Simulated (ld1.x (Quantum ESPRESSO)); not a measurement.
Pseudopotential generation for vanadium (V): ultrasoft, Wu–Cohen, scalar-relativistic.

Input for ld1.x (Quantum ESPRESSO) 7.5:

```
&input
   title='V', zed=23., rel=1, dft='WC', iswitch=3,
   config='[Ar] 3d3 4s2 4p0',
   nld=3, rlderiv=1.70, eminld=-7.0, emaxld=5.0, deld=0.02
 /
 &inputp
   pseudotype=3, tm=.true., lloc=-1, rcloc=1.20,
   nlcc=.true., rcore=1.20,
   which_augfun='PSQ', rmatch_augfun_nc=.true.,
   file_pseudopw='V.UPF', file_wfcaegen='ae.wfc', file_wfcncgen='nc.wfc', file_beta='beta', file_chi='chi', file_wfcusgen='us.wfc'
 /
6
3S  1  0   2.00   0.00  1.25  1.35  0.0
4S  2  0   2.00   0.00  1.25  1.35  0.0
3P  2  1   6.00   0.00  1.40  1.55  0.0
4P  3  1   0.00   0.00  1.40  1.55  0.0
3D  3  2   3.00   0.00  1.20  1.35  0.0
3D  3  2   0.00   2.95  1.20  1.35  0.0
 &test
   configts(1)='3s2 3p6 3d3 4s2 4p0'
 /
```

Command:

```bash
ld1.x < V.in > V.out
```

Output (shortened: banner, matrices, multipoles, cross overlaps and the repeated all-electron block are left out):

```
Program LD1 v.7.5
     --------------------------- All-electron run ----------------------------

     V
     scalar relativistic calculation

     atomic number is 23.00
     dft =WC   lsd =0 sic =0 latt =0  beta=0.20 tr2=1.0E-14
     Exchange-correlation= WC
                           (   1   4  11   4   0   0   0)
     mesh =1181 r(mesh) = 100.93793 a.u. xmin = -7.00 dx = 0.01250
     1 Ry =  13.60569312 eV, c = 137.03599908

     n l     nl                  e(Ry)          e(Ha)          e(eV)
     1 0     1S 1( 2.00)      -394.1545      -197.0772     -5362.7451
     2 0     2S 1( 2.00)       -44.2644       -22.1322      -602.2483
     2 1     2P 1( 6.00)       -36.9823       -18.4911      -503.1698
     3 0     3S 1( 2.00)        -5.1491        -2.5745       -70.0565
     3 1     3P 1( 6.00)        -3.2318        -1.6159       -43.9714
     3 2     3D 1( 3.00)        -0.3816        -0.1908        -5.1915
     4 0     4S 1( 2.00)        -0.3474        -0.1737        -4.7265
     4 1     4P 1( 0.00)        -0.1039        -0.0520        -1.4137

     final scf error:  8.5E-15 reached in  27 iterations

     Etot =   -1897.266422 Ry,    -948.633211 Ha,  -25813.624714 eV

     Ekin =    1914.826183 Ry,     957.413091 Ha,   26052.537429 eV
     Encl =   -4516.794883 Ry,   -2258.397441 Ha,  -61454.125076 eV
     Eh   =     794.169400 Ry,     397.084700 Ha,   10805.225143 eV
     Exc  =     -89.467122 Ry,     -44.733561 Ha,   -1217.262210 eV

     normalization and overlap integrals

     s(1S/1S) =  1.000000  <r> =   0.0665  <r2> =    0.0059  r(max) =   0.0435
     s(2S/2S) =  1.000000  <r> =   0.3085  <r2> =    0.1125  r(max) =   0.2565
     s(2P/2P) =  1.000000  <r> =   0.2742  <r2> =    0.0926  r(max) =   0.2074
     s(3S/3S) =  1.000000  <r> =   0.9489  <r2> =    1.0395  r(max) =   0.8204
     s(3P/3P) =  1.000000  <r> =   1.0168  <r2> =    1.2200  r(max) =   0.8411
     s(3D/3D) =  1.000000  <r> =   1.4488  <r2> =    2.8511  r(max) =   0.8954
     s(4S/4S) =  1.000000  <r> =   3.3250  <r2> =   12.7748  r(max) =   2.7580
     s(4P/4P) =  1.000000  <r> =   4.6648  <r2> =   25.9059  r(max) =   3.6310

     ------------------------ End of All-electron run ------------------------

     --------------------- Generating US pseudopotential ---------------------

      Generating local potential from pseudized AE potential:
      Matching radius rcloc =   1.2000

      Local pseudo, rcloc= 1.209 Estimated cut-off energy=    16.86 Ry

      Computing core charge for nlcc:

       r > 1.21 : true rho core
       r < 1.21 : rho core = a sin(br)/r    a=   0.01  b=   2.43

      Integrated core pseudo-charge :   0.00
      Wfc-us  3S rcutus= 1.336  Estimated cut-off energy=    29.11 Ry
      Wfc-us  4S rcutus= 1.336  Estimated cut-off energy=    55.11 Ry
      Wfc-us  3P rcutus= 1.552  Estimated cut-off energy=    34.56 Ry
      Wfc-us  4P rcutus= 1.552  Estimated cut-off energy=    62.99 Ry
      Wfc-us  3D rcutus= 1.336  Estimated cut-off energy=    63.64 Ry
      Wfc-us  3D rcutus= 1.336  Estimated cut-off energy=   100.48 Ry

     Q pseudized with Bessel functions
     Expected ecutrho=     298.8447 due to l1=  2   l2=  2

     ------------------- End of pseudopotential generation -------------------

     Computing logarithmic derivative in   1.70451
     Computing logarithmic derivative in   1.70451
     Computing the partial wave expansion
     R is outside the sphere for l=    0 j= 0.00
     R is outside the sphere for l=    0 j= 0.00
     R is outside the sphere for l=    1 j= 0.00
     R is outside the sphere for l=    1 j= 0.00
     R is outside the sphere for l=    2 j= 0.00
     R is outside the sphere for l=    2 j= 0.00

     ---------------------- Testing the pseudopotential ----------------------

     V
     scalar relativistic calculation

     atomic number is 23.00   valence charge is 13.00
     dft =WC   lsd =0 sic =0 latt =0  beta=0.20 tr2=1.0E-14
     mesh =1181 r(mesh) = 100.93793 xmin = -7.00 dx = 0.01250

     n l     nl             e AE (Ry)        e PS (Ry)    De AE-PS (Ry)
     1 0     3S   1( 2.00)       -5.14906       -5.14910        0.00004
     2 1     3P   1( 6.00)       -3.23184       -3.23188        0.00004
     3 2     3D   1( 3.00)       -0.38157       -0.38160        0.00003
     2 0     4S   1( 2.00)       -0.34739       -0.34739       -0.00000
     3 1     4P   1( 0.00)       -0.10390       -0.10390       -0.00000

     eps = 3.1E-15  iter =  6

     Etot =   -1897.266422 Ry,    -948.633211 Ha,  -25813.624714 eV
     Etotps =  -144.009558 Ry,     -72.004779 Ha,   -1959.349857 eV

     Ekin =      49.956672 Ry,      24.978336 Ha,     679.695142 eV
     Encl =    -315.441850 Ry,    -157.720925 Ha,   -4291.805014 eV
     Ehrt =     117.532534 Ry,      58.766267 Ha,    1599.111588 eV
     Ecxc =     -16.483258 Ry,      -8.241629 Ha,    -224.266146 eV
     (Ecc =      -0.000975 Ry,      -0.000488 Ha,      -0.013270 eV)
     Epseu=      20.426344 Ry,      10.213172 Ha,     277.914572 eV

     ---------------------- End of pseudopotential test ----------------------
```

The ghost test of this file was not conclusive. Its overlap operator is not positive definite in a basis up to 400 Ry (lowest eigenvalue p -0.58), so the file is unfit for use: the generalised eigenproblem breaks down once the basis is large enough, and its test numbers describe a broken file.

Generation and configuration tests took about 2.1 s on one core of a shared server CPU.

Transferability test of the new file with ld1.x, input:

```
&input
   title='V', zed=23., rel=1, dft='WC', iswitch=2,
   config='[Ar] 3d3 4s2 4p0'
 /
 &test
   file_pseudo='V.UPF', nconf=8,
   configts(1)='3s2 3p6 3d3 4s2 4p0',
   configts(2)='3s2 3p6 3d3 4s1 4p0',
   configts(3)='3s2 3p6 3d3 4s0 4p0',
   configts(4)='3s2 3p6 3d2 4s0 4p0',
   configts(5)='3s2 3p6 3d2 4s2 4p0',
   configts(6)='3s2 3p6 3d3 4s1 4p1',
   configts(7)='3s2 3p6 3d4 4s1 4p0',
   configts(8)='3s1 3p6 3d3 4s2 4p0'
 /
```

```bash
ld1.x < V.test.in > V.test.out
```

Pseudopotential blocks of its output, shortened (energy terms left out):

```
     ---------------------- Testing the pseudopotential ----------------------

     n l     nl             e AE (Ry)        e PS (Ry)    De AE-PS (Ry)
     1 0     3S   1( 2.00)       -5.14906       -5.14910        0.00004
     2 1     3P   1( 6.00)       -3.23184       -3.23188        0.00004
     3 2     3D   1( 3.00)       -0.38157       -0.38160        0.00003
     2 0     4S   1( 2.00)       -0.34739       -0.34739       -0.00000
     3 1     4P   1( 0.00)       -0.10390       -0.10390       -0.00000

     eps = 3.1E-15  iter =  6

     Etot =   -1897.266422 Ry,    -948.633211 Ha,  -25813.624713 eV
     Etotps =  -144.009558 Ry,     -72.004779 Ha,   -1959.349857 eV

     ---------------------- End of pseudopotential test ----------------------

          ---------------------- Testing the pseudopotential ----------------------

     n l     nl             e AE (Ry)        e PS (Ry)    De AE-PS (Ry)
     1 0     3S   1( 2.00)       -5.70916       -5.70910       -0.00007
     2 1     3P   1( 6.00)       -3.79269       -3.79243       -0.00026
     3 2     3D   1( 3.00)       -0.93149       -0.93152        0.00003
     2 0     4S   1( 1.00)       -0.80070       -0.80063       -0.00008
     3 1     4P   1( 0.00)       -0.49835       -0.49837        0.00001

     eps = 7.3E-15  iter = 11

     Etot =   -1896.696142 Ry,    -948.348071 Ha,  -25805.865652 eV
     Etotps =  -143.439268 Ry,     -71.719634 Ha,   -1951.590663 eV
     dEtot_ae =       0.570280 Ry
     dEtot_ps =       0.570290 Ry,   Delta E=      -0.000010 Ry

     ---------------------- End of pseudopotential test ----------------------

          ---------------------- Testing the pseudopotential ----------------------

     n l     nl             e AE (Ry)        e PS (Ry)    De AE-PS (Ry)
     1 0     3S   1( 2.00)       -6.36299       -6.36326        0.00027
     2 1     3P   1( 6.00)       -4.44604       -4.44586       -0.00018
     3 2     3D   1( 3.00)       -1.56428       -1.56474        0.00046
     2 0     4S   1( 0.00)       -1.29042       -1.29041       -0.00001
     3 1     4P   1( 0.00)       -0.93735       -0.93747        0.00012

     eps = 7.8E-15  iter = 10

     Etot =   -1895.655955 Ry,    -947.827978 Ha,  -25791.713195 eV
     Etotps =  -142.399093 Ry,     -71.199547 Ha,   -1937.438363 eV
     dEtot_ae =       1.610467 Ry
     dEtot_ps =       1.610465 Ry,   Delta E=       0.000002 Ry

     ---------------------- End of pseudopotential test ----------------------

          ---------------------- Testing the pseudopotential ----------------------

     n l     nl             e AE (Ry)        e PS (Ry)    De AE-PS (Ry)
     1 0     3S   1( 2.00)       -7.61633       -7.61586       -0.00047
     2 1     3P   1( 6.00)       -5.67666       -5.67764        0.00098
     3 2     3D   1( 2.00)       -2.71619       -2.71622        0.00004
     2 0     4S   1( 0.00)       -2.02279       -2.02671        0.00393
     3 1     4P   1( 0.00)       -1.58977       -1.58806       -0.00171

     eps = 9.5E-15  iter = 11

     Etot =   -1893.533218 Ry,    -946.766609 Ha,  -25762.831883 eV
     Etotps =  -140.276123 Ry,     -70.138062 Ha,   -1908.553887 eV
     dEtot_ae =       3.733204 Ry
     dEtot_ps =       3.733435 Ry,   Delta E=      -0.000231 Ry

     ---------------------- End of pseudopotential test ----------------------

          ---------------------- Testing the pseudopotential ----------------------

     n l     nl             e AE (Ry)        e PS (Ry)    De AE-PS (Ry)
     1 0     3S   1( 2.00)       -6.14012       -6.13419       -0.00593  !
     2 1     3P   1( 6.00)       -4.20579       -4.20162       -0.00418
     3 2     3D   1( 2.00)       -1.28324       -1.27815       -0.00509  !
     2 0     4S   1( 2.00)       -0.92319       -0.92300       -0.00019
     3 1     4P   1( 0.00)       -0.58570       -0.58426       -0.00144

     eps = 8.9E-15  iter = 14

     Etot =   -1896.456836 Ry,    -948.228418 Ha,  -25802.609736 eV
     Etotps =  -143.201791 Ry,     -71.600895 Ha,   -1948.359621 eV
     dEtot_ae =       0.809586 Ry
     dEtot_ps =       0.807767 Ry,   Delta E=       0.001818 Ry

     ---------------------- End of pseudopotential test ----------------------

          ---------------------- Testing the pseudopotential ----------------------

     n l     nl             e AE (Ry)        e PS (Ry)    De AE-PS (Ry)
     1 0     3S   1( 2.00)       -5.25306       -5.25351        0.00044
     2 1     3P   1( 6.00)       -3.33588       -3.33623        0.00035
     3 2     3D   1( 3.00)       -0.47852       -0.47889        0.00036
     2 0     4S   1( 1.00)       -0.40767       -0.40763       -0.00004
     3 1     4P   1( 1.00)       -0.15325       -0.15321       -0.00004

     eps = 5.6E-15  iter = 10

     Etot =   -1897.017137 Ry,    -948.508569 Ha,  -25810.233017 eV
     Etotps =  -143.760258 Ry,     -71.880129 Ha,   -1955.957950 eV
     dEtot_ae =       0.249285 Ry
     dEtot_ps =       0.249301 Ry,   Delta E=      -0.000015 Ry

     ---------------------- End of pseudopotential test ----------------------

          ---------------------- Testing the pseudopotential ----------------------

     n l     nl             e AE (Ry)        e PS (Ry)    De AE-PS (Ry)
     1 0     3S   1( 2.00)       -4.87899       -4.87922        0.00023
     2 1     3P   1( 6.00)       -2.97274       -2.97220       -0.00054
     3 2     3D   1( 4.00)       -0.17908       -0.17937        0.00030
     2 0     4S   1( 1.00)       -0.28494       -0.28478       -0.00015
     3 1     4P   1( 0.00)       -0.07333       -0.07332       -0.00000

     eps = 6.1E-15  iter = 14

     Etot =   -1897.223662 Ry,    -948.611831 Ha,  -25813.042926 eV
     Etotps =  -143.967080 Ry,     -71.983540 Ha,   -1958.771905 eV
     dEtot_ae =       0.042761 Ry
     dEtot_ps =       0.042479 Ry,   Delta E=       0.000282 Ry

     ---------------------- End of pseudopotential test ----------------------

          ---------------------- Testing the pseudopotential ----------------------

     n l     nl             e AE (Ry)        e PS (Ry)    De AE-PS (Ry)
     1 0     3S   1( 1.00)       -6.25231       -6.24363       -0.00868  !
     2 1     3P   1( 6.00)       -4.31326       -4.30553       -0.00773  !
     3 2     3D   1( 3.00)       -1.37038       -1.36398       -0.00640  !
     2 0     4S   1( 2.00)       -0.93588       -0.93559       -0.00030
     3 1     4P   1( 0.00)       -0.59173       -0.58971       -0.00202

     eps = 8.2E-15  iter = 12

     Etot =   -1891.587930 Ry,    -945.793965 Ha,  -25736.364894 eV
     Etotps =  -138.333585 Ry,     -69.166792 Ha,   -1882.124302 eV
     dEtot_ae =       5.678492 Ry
     dEtot_ps =       5.675974 Ry,   Delta E=       0.002518 Ry

     ---------------------- End of pseudopotential test ----------------------
```
